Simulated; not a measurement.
The numbers below are computed, except where a source is named.
La+, 56 electrons, occupied as [Kr] 4d10 5s2 5p5.75 5d2 4f0.25 (fractional occupations, a model configuration). Level of theory: scalar-relativistic Kohn-Sham, PBE, spin-polarised, spherical densities, point nucleus; open shells are filled with parallel spins first (spin-orbit coupling, left out, can overturn this in heavy ions) (a radial shooting solver on a logarithmic mesh with Libxc functionals).

Local quantities along the radius. ELF = 1/(1 + alpha^2) is the electron localisation function; alpha = (tau - tau_W)/tau_unif compares the Pauli kinetic energy density with that of the uniform gas (summed over spins); -r V(r) is the screened charge that the Kohn-Sham potential of spin up presents (atomic units). tau is taken from the large components.

r (bohr)    ELF    alpha  -r V(r)
0.002144  0.999  0.02615    56.39
0.002882  0.999  0.02902    56.16
0.003875  0.999  0.03390    55.85
0.00521   0.998  0.04223    55.44
0.007004  0.997  0.05708    54.89
0.009417  0.993  0.08559    54.18
0.01266   0.979   0.1459    53.26
0.01702   0.924   0.2875    52.08
0.02289   0.716   0.6299    50.59
0.03077   0.396    1.236    48.73
0.04137   0.342    1.387    46.47
0.05562   0.579   0.8525    43.79
0.07478   0.747   0.5825    40.62
0.1005    0.620   0.7833    36.95
0.1352    0.337    1.401    32.83
0.1817    0.518   0.9655    28.52
0.2443    0.756   0.5675    24.11
0.3285    0.527   0.9469    19.77
0.4417    0.214    1.918    15.63
0.5938    0.711   0.6376    12.01
0.7983    0.685   0.6783    8.732
1.073     0.281    1.600    6.128
1.443     0.494    1.012    4.373
1.94      0.734   0.6014    3.147
2.609     0.463    1.077    2.322
3.507     0.153    2.354    1.831
4.715     0.048    4.446    1.550
6.339     0.008    10.80    1.434
8.523     0.000    47.38    1.255

On this mesh the ELF has minima near r = 0.036, 0.14, 0.44, 1.1 bohr, which separate the shells, and maxima near 0.0010 (1.00), 0.075 (0.75), 0.24 (0.76), 0.69 (0.77), 1.9 (0.73).

Self-consistent cycle (total energy in hartree, residual of the potential): 1: -8492.586855, 3e+00; 2: -8492.813129, 2e+00; 3: -8492.913522, 3e-01; 4: -8492.920766, 2e-02; 5: -8492.922023, 1e-02; 6: -8492.922227, 8e-04; 7: -8492.922203, 4e-04; 8: -8492.922203, 5e-05; 9: -8492.922203, 6e-06; 10: -8492.922203, 3e-06; 11: -8492.922203, 7e-07; 12: -8492.922203, 3e-08; 13: -8492.922203, 1e-09.

Time and hardware: the run behind this took 0.33 s of wall time on one thread of Intel Xeon Platinum 8488C. The host was shared with other jobs, which can slow a run.
